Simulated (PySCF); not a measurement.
Isomers of C8H6O.

All values: CAM-B3LYP/def2-SVPD (PySCF) at GFN2-xTB geometries, gas phase, one conformer each. Core orbitals are frozen in the response; Δα² is half the sum of the squared differences of the principal polarisabilities.

(1) Rank by dipole moment, lowest first.
A. `[O:1]=[CH:2][c:3]1[cH:4][cH:5][c:6]2[c:7]([cH:8]1)[CH2:9]2` with O1–C2–C3–C4 0°
B. `c1ccc2cocc2c1`
C. benzofuran, `c1ccc2occc2c1`

Results:

(1) B (0.44 D), C (0.76 D), A (3.78 D).

All values together:

| SMILES | μ (D) | HOMO (eV) | LUMO (eV) | α (Å³) | Δα (Å³) |
| --- | --- | --- | --- | --- | --- |
| c1ccc2cocc2c1 | 0.44 | -6.90 | -0.32 | 13.82 | 9.38 |
| c1ccc2occc2c1 | 0.76 | -7.70 | 0.33 | 13.47 | 9.32 |
| C#CC(=C)c1ccco1 | 0.72 | -7.46 | -0.36 | 14.44 | 9.51 |
| O=Cc1ccc2c(c1)C2 | 3.78 | -8.48 | -0.84 | 13.75 | 9.99 |

Conformers: `[CH:1]#[C:2][C:3](=[CH2:4])[c:5]1[cH:6][cH:7][cH:8][o:9]1` with C2–C3–C5–C6 0°; `[O:1]=[CH:2][c:3]1[cH:4][cH:5][c:6]2[c:7]([cH:8]1)[CH2:9]2` with O1–C2–C3–C4 0°.

Timing: 4 timed runs behind this (TDDFT CAM-B3LYP/def2-SVPD; inputs of 15 atoms) needed 35 to 63 s of wall time each, on one thread (processor not recorded).
